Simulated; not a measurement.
A nudged elastic band was laid between two geometries of BH6O2PSi (11 atoms, charge 0, multiplicity 1).

Level of theory: RKS PBE0-D4/def2-SVP.

```yaml
movable_images: 5
climbing_image: yes
spring: 5.0 eV/Å²
optimiser: quadratic models (default)
start_path: through a guess of the saddle point
force_threshold: 0.05 eV/Å
iteration_limit: 60
end_points: relaxed
```

Image 0:

```xyz
11
Properties=species:S:1:pos:R:3
B -0.487 2.074 0.912
O -0.264 1.025 0.090
P 1.305 0.343 -0.145
Si 0.404 -1.757 -0.228
O -1.097 -1.583 -0.915
H 0.432 2.604 1.501
H -1.636 2.439 1.019
H 1.287 0.442 -1.574
H 0.339 -2.282 1.169
H 1.251 -2.655 -1.061
H -1.469 -0.706 -0.747
```

Image 6:

```xyz
11
Properties=species:S:1:pos:R:3
B -0.493 2.091 0.897
O -0.277 1.007 0.118
P 1.298 0.332 -0.112
Si 0.408 -1.773 -0.234
O -1.106 -1.583 -0.888
H -1.641 2.453 1.009
H 0.432 2.653 1.442
H 1.296 0.452 -1.540
H 0.370 -2.347 1.145
H 1.247 -2.638 -1.110
H -1.467 -0.703 -0.708
```

(1) Which bonds break or form, and what moves?

(2) Give the energies along the band, and the barrier.

(3) What is the geometry of the highest image?

(4) What are the harmonic wavenumbers there?

Results:

(1) No bond is made or broken. The dihedral H7–B1–O2–P3 changes from -178 to 2° by way of a nearly straight angle B1–O2–P3 (up to 166°), not by a turn about the bond.

(2) The run converged. The highest image is number 2 of 0 to 6, 0.36 eV above the ends, which have the same energy within 2 meV. A vibrational analysis at the climbing image gives one clearly imaginary mode, 228i cm⁻¹: a first-order saddle point.

| image | path coordinate (Å) | energy (eV) | angle B1–O2–P3 (°) |
| --- | --- | --- | --- |
| 0 | 0.00 | 0.00 | 123 |
| 1 | 1.46 | 0.06 | 128 |
| 2 | 2.91 | 0.36 | 166 |
| 3 | 3.98 | 0.12 | 132 |
| 4 | 5.04 | 0.05 | 124 |
| 5 | 6.10 | 0.02 | 122 |
| 6 | 7.17 | 0.00 | 122 |

(3) 
```xyz
11
Properties=species:S:1:pos:R:3:forces:R:3
B -0.462 2.100 1.013 -0.01 -0.01 -0.01
O 0.313 1.194 0.406 0.02 0.02 0.02
P 1.548 0.207 -0.087 0.00 -0.01 -0.01
Si 0.332 -1.707 -0.302 0.00 0.00 0.00
O -1.023 -1.539 -1.253 0.00 0.00 0.00
H -0.596 3.196 0.507 0.00 0.00 0.00
H -1.039 1.793 2.038 0.00 0.00 0.00
H 1.510 0.489 -1.494 0.00 0.00 0.00
H -0.018 -2.133 1.088 0.00 0.00 0.00
H 1.205 -2.715 -0.964 0.00 0.00 0.00
H -1.705 -0.942 -0.932 0.00 0.00 0.00
```

(4) 228i, 40, 100, 107, 134, 218, 249, 423, 497, 671, 680, 734, 835, 882, 893, 927, 954, 991, 1047, 1242, 1459, 2219, 2259, 2351, 2524, 2620, 3928 cm⁻¹.

The run took 8.8 min on 2 threads of AMD EPYC 7B13 (Zen 3), on a shared host, peak memory 0.26 GiB.
